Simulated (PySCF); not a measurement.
A series of related compounds: `Cc1cpcc2ccccc12`, C₁₀H₉P; SMILES c1(F)pccc2ccccc12, C₉H₆FP; `Clc1pccc2ccccc12`, C₉H₆ClP; SMILES Cc1pccc2ccccc12, C₁₀H₉P; isophosphinoline, C₉H₇P; SMILES C#Cc1cpcc2ccccc12, C₁₁H₇P; SMILES [SiH3]c1cpcc2ccccc12, C₉H₉PSi.

- shieldings: GIAO PBE0/pcSseg-1
- geometry: GFN2-xTB
- code: PySCF 2.14.0 with density-fitted response routines
- one averaged value for each set of equivalent atoms, a single conformation, relativity neglected, no solvent model

References, each an isolated molecule treated in the same way: H3PO4 for 31P (σ = 318.38 ppm).

Q: How does the 31P shift change along the series?

A: 
| compound | change | δ (ppm) | HOMO–LUMO gap (eV) |
| --- | --- | --- | --- |
| Cc1cpcc2ccccc12 | H replaced by CH3 | 214.8 | 4.63 |
| Fc1pccc2ccccc12 | H replaced by F | 150.3 | 4.58 |
| Clc1pccc2ccccc12 | H replaced by Cl | 212.4 | 4.43 |
| Cc1pccc2ccccc12 | H replaced by CH3 | 217.2 | 4.60 |
| isophosphinoline | base | 218.2 | 4.71 |
| C#Cc1cpcc2ccccc12 | H replaced by ethynyl | 209.6 | 4.38 |
| [SiH3]c1cpcc2ccccc12 | H replaced by SiH3 | 212.2 | 4.62 |

Time and hardware: 7 timed runs behind this (PBE0/pcSseg-1 NMR shielding; inputs of 17 to 20 atoms) took 46 s to 2.5 min of wall time each (median 62 s), on one thread of Arm Neoverse V1 or Arm Neoverse V2 (where recorded). Some hosts were shared with other jobs.
